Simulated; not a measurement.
Reactions of CH₆GaN, SMILES `[CH3][GaH][NH2]`.

Isolated molecules relaxed with PBE0-D4/def2-TZVP; ΔE leaves out vibrations. CCSD(T)/CBS is the MP2 limit (def2-TZVPP, def2-QZVPP) plus CCSD(T) − MP2 in def2-TZVPP, frozen cores. This one scheme is used for every species. For Ga, Se outer-core shells are correlated without core-valence functions, which leaves a few kJ/mol of doubt a bond. Scalar relativity is left out up to krypton. Each species was taken in one conformer, which may not be the lowest.

Problem. Order these by ΔE at CCSD(T)/CBS, lowest first. (Best estimate.)
A. `[CH3][GaH][NH2]` + SiH₄ → `[NH2][GaH][SiH3]` + CH₄
B. `[CH3][GaH][NH2]` + `C=N` → `C=[N][GaH][CH3]` + NH₃
C. `[CH3][GaH][NH2]` + `OB(F)O[SiH3]` → `COB(F)O[SiH3]` + `[NH2][GaH2]`
D. `[CH3][GaH][NH2]` + H–F → `[CH3][GaH][F]` + NH₃
E. `[CH3][GaH][NH2]` + `C[SeH]` → `[CH3][GaH][Se]C` + NH₃
F. `[CH3][GaH][NH2]` + `NCF` → `[CH3][GaH][NH]CF` + NH₃
G. `[CH3][GaH][NH2]` + `CC(O)F` → `CC(F)[O][GaH][NH2]` + CH₄

Solution. G (-0.80 eV), E (-0.64 eV), D (-0.47 eV), A (-0.33 eV), F (-0.01 eV), B (+0.26 eV), C (+0.95 eV).

Largest T1 diagnostic: 0.015, for `C=[N][GaH][CH3]`.

Wall times of runs on species here: PBE0-D4/def2-TZVP vibrational analysis (16 runs), 1.2 s to 4.2 min each. They ran on 2 to 4 threads of various AMD EPYC, Arm Neoverse and Intel Xeon processors (where recorded), plus one NVIDIA H100 GPU for one of the runs. Some shared hosts and GPUs; development build.
